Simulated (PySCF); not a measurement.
What settings do to a single point of Hg(NCO)2

The sound run of Hg(NCO)2 (singlet) uses PySCF 2.14.0, RKS r2SCAN, Hg def2-SVP with ECP60, N def2-SVP, C def2-SVP, O def2-SVP; non-relativistic Hamiltonian with scalar-relativistic core potentials where named; density fitting; no spin-orbit coupling, grid (50, 194), threshold 1e-8 Eh and 55 cycles, at the relaxed geometry:

```xyz
7

Hg    0.0000    0.0000    0.0000
N    -0.0208   -0.5954    1.8786
C    -0.0029   -0.0829    2.9797
O     0.0107    0.3068    4.0877
N     0.0208    0.5954   -1.8786
C     0.0029    0.0829   -2.9797
O    -0.0107   -0.3068   -4.0877
```

There Hg1 has a Mulliken charge of 0.73 e and the dipole about the centre of mass is 0.00 D. Each run below changes one thing and starts from free metal ions and neutral atoms unless it says otherwise; with 55 cycles, smearing, a level shift and second-order steps follow where DIIS fails, and their cycles count. Energy shifts count from the sound run.

| change | outcome | cycles | energy shift (eV) | largest force component (eV/Å) | charge on Hg1 (e) | dipole about the centre of mass (D) |
| --- | --- | --- | --- | --- | --- | --- |
| spin (2S) set to 3, limit 85 cycles | refused | – | – | – | – | – |
| start from a density of up to 30 smeared cycles (not counted) | converged | 8 | 0.0000 | 0.01 | 0.73 | 0.00 |
| all coordinates × 0.94 | converged | 11 | 1.61 | 8.91 | 0.69 | 0.00 |
| C3 put 0.5 Å from Hg1, limit 77 cycles | not converged | 77 | – | – | – | – |

(1) How does the run with this change end: grid (30, 86)?

Forces carry noise of the integration grid, about 0.01 to 0.03 eV/Å.

No frequency check is given that shows the relaxed geometry to be a minimum.

## Answers

(1) outcome converged, cycles 11, energy shift (eV) -0.0182, largest force component (eV/Å) 0.05, charge on Hg1 (e) 0.73, dipole about the centre of mass (D) 0.00.

Timing: 6 of the runs behind this (PySCF; inputs of 7 atoms; 1 unconverged or failed) lasted 3.3 to 51 s of wall time each (median 14 s), on 2 threads of Arm Neoverse V2. The hosts were shared, so the times are rough.
